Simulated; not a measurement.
BH2(NCS) (CH2BNS). The state is a singlet with charge 0. Geometry B3LYP-D4/def2-TZVP, basis def2-TZVP.

| run | HOMO (eV) | LUMO (eV) |
| --- | --- | --- |
| A | -9.65 | -0.39 |
| B | -7.49 | -2.50 |
| C | -8.46 | -1.48 |
| D | -6.60 | -3.11 |
| E | -7.27 | -2.67 |
| F | -6.51 | -3.62 |

B3LYP takes the VWN-RPA correlation.

Problem. The runs used B3LYP, BHLYP, LDA (SPW92), PBE0, r2SCAN, ωB97X-V. Estimate which is which.

Solution. A ωB97X-V (range-separated); B PBE0 (25 % exact exchange); C BHLYP (50 % exact exchange); D r2SCAN (0 % exact exchange); E B3LYP (20 % exact exchange); F LDA (SPW92) (0 % exact exchange). Exact exchange lowers occupied and raises empty levels; among semilocal functionals meta-GGAs tend to open the gap a little, and such runs are hard to tell apart. The gap grows from 2.89 eV (LDA (SPW92)) to 9.26 eV (ωB97X-V).

Time and hardware: 6 timed runs behind this (inputs of 6 atoms) needed 0.45 to 2.7 s of wall time each (median 1 s), on 4 threads of Arm Neoverse V2. The hosts were shared with other jobs. The program was a development build.
